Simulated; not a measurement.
The dysprosium ion Dy2+, 64 electrons, occupied as [Kr] 4d10 4f10 5p6 5d2 (not the ground configuration).

All-electron calculation, non-relativistic Kohn-Sham, MS2 meta-GGA, spin-unpolarised, spherical densities, point nucleus; meta-GGA in the generalised Kohn-Sham scheme; relativity is left out, which matters for an element this heavy. Program: a radial shooting solver on a logarithmic mesh with Libxc functionals.

Energy parts (hartree):
part                       energy
total                 -11640.1292
kinetic                11636.7238
electron-nucleus      -27614.5041
Hartree                 4588.5308
exchange-correlation    -250.8797

Orbitals (lengths in bohr, moments of r in powers of bohr; r(max) is where P^2 peaks):
orbital  occ.  eigenvalue (hartree)   r(max)      <r^4>
1s          2             -1847.068  0.01524  1.255e-06
2s          2             -296.7560  0.08329  0.0002102
2p          6             -282.6253  0.06490  0.0001339
3s          2             -66.37235   0.2310   0.007683
3p          6             -60.02507   0.2188   0.007018
3d         10             -48.30339   0.1745   0.005016
4s          2             -13.49783   0.5269     0.1884
4p          6             -10.97240   0.5316     0.2157
4d         10              -6.48697   0.5367     0.3046
4f         10              -0.99520   0.5295      1.839
5s          0              -2.24151    1.233      6.663
5p          6              -1.56760    1.346      10.98
5d          2              -0.62006    1.784      55.42
6p          0              -0.39835    3.672      496.2

The highest occupied level is 5d at -16.873 eV. The configuration is held as typed, so some empty levels lie below it. The density falls to 0.001 e/bohr^3 at r = 3.83 bohr. The electron density at the nucleus is 2.048e+05 e/bohr^3.

Timing: the run behind this took 0.16 s on one thread of Arm Neoverse N1. The host was shared with other jobs, which can slow a run.
